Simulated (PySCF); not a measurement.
The PySCF input:
```python
from pyscf import gto, scf, mp

mol = gto.M(
    atom='''
O     0.003210    0.037124    1.100777
C    -0.004705    1.132784    0.306132
C     0.006077   -1.038904    0.290733
C    -0.006685    0.732466   -0.983357
C     0.000199   -0.672687   -1.022982
H    -0.008057    2.094604    0.774367
H     0.012330   -2.003975    0.757835
H     0.000727   -1.309578   -1.881567
''',
    basis='6-31g**',
    charge=0,
    spin=1,
    verbose=4,
    cart=True,
)

mf = scf.UHF(mol)
mf.kernel()

pt = mp.MP2(mf)
pt.kernel()
print('E(MP2) = %.10f' % pt.e_tot)
mf.analyze()
```

Q: Give the total energy at the level MP2/6-31G** (PySCF).

A: -228.6498 Eh

Q: What SCF-reference <S^2> does MP2/6-31G** give?

A: 1.095

Q: Give the SCF-reference dipole moment at the level MP2/6-31G**.

A: 0.66 D

Q: Predict the SCF-reference HOMO energy from MP2/6-31G**.

A: -9.03 eV

Q: What is the computed number of basis functions (MP2/6-31G**)?

A: 90

These values belong to the state on which the SCF converged, which isn't shown to be the lowest. Its <S^2> lies well above that of a pure doublet: the UHF reference is strongly spin-contaminated, and the MP2 energy built on it should be read with caution.
